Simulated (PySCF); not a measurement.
**How methods differ on the ionisation energy of Cf⁹⁴⁺**

Cf⁹⁴⁺ [He] 2s2 (1S) → Cf⁹⁵⁺ [He] 2s1 (2S), as a difference of total energies. Calculation: PySCF 2.14, in an even-tempered Gaussian basis (17 s from 91 bohr⁻², ratio 2.2; 8 p from 140 bohr⁻², ratio 2.4; 5 d from 410 bohr⁻², ratio 2.4; 5 f from 620 bohr⁻², ratio 2.4; 4 g from 930 bohr⁻², ratio 2.4); the spin-free X2C one-electron Hamiltonian (Gaussian nucleus). Correlated levels: nothing frozen; virtual orbitals above 40 to 60 times the deepest correlated orbital energy dropped. The calculations carry no spin-orbit coupling.

```
                 method  ionisation energy (eV)
                    UHF                 38007.2
                    LDA                 37987.8
                    PBE                 38024.1
                   PBE0                 38020.2
                 r2SCAN                 38005.2
                r2SCANh                 38005.6
                  TPSSh                 38018.9
    MP2 (all electrons)                 38010.8
SCS-MP2 (all electrons)                 38011.5
```

**Question.** How much does correlation contribute at MP2 (all electrons)?

**Answer.** 38010.8 − (38007.2) = 3.6 eV, measured against UHF.

For this ion Breit and QED terms and the two-electron picture change, all absent here, outweigh the differences among the correlated methods.

For comparison: 37900 ± 400 eV (theoretical estimate listed by NIST; NIST Atomic Spectra Database, ionization energies).
